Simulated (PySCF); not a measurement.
Cost against size for one kind of job: GIAO PBE0/pcSseg-1 NMR shielding, non-relativistic, gas phase in PySCF; work: shieldings, ring-centre shieldings, charges and field gradients. Hardware: one thread, Arm Neoverse N1 (aarch64), on a shared host. The host was shared with other jobs, so the times are rough. Peak memory is the resident size of the whole Python process, interpreter and libraries included.

| species (SMILES) | atoms | electrons | basis functions | SCF cycles | wall time | peak memory |
| --- | --- | --- | --- | --- | --- | --- |
| C=NC1=C[SiH2]S1 | 11 | 60 | 141 | 14 | 30 s | 0.69 GiB |
| [H]/N=C/C1=C[Si@](F)(C#C)[SiH2]1 | 15 | 80 | 197 | 14 | ? | ? |
| C=CC[C@@H]1C[C@@H]1/C=C\CF | 23 | 76 | 235 | 14 | ? | ? |
| CC[C@@H]1C[C@]1([SiH3])/C=N\C | 24 | 78 | 235 | 14 | 1.7 min | 1.1 GiB |
| C=CC[C@@H]1C[C@H]1/C=C/CF | 23 | 76 | 235 | 14 | 99 s | 1.1 GiB |
| C=C[C@](C=O)(C[SiH3])C1CC1 | 24 | 84 | 247 | 15 | ? | ? |
| C=CC[C@@H]1C[SiH2]C(=C)CO1 | 24 | 84 | 247 | 14 | 1.9 min | 1.1 GiB |

Estimate the withheld figures.

`[H]/N=C/C1=C[Si@](F)(C#C)[SiH2]1`: 61 s, 0.87 GiB; `C=CC[C@@H]1C[C@@H]1/C=C\CF`: 98 s, 1.2 GiB; `C=C[C@](C=O)(C[SiH3])C1CC1`: 2.0 min, 1.1 GiB.
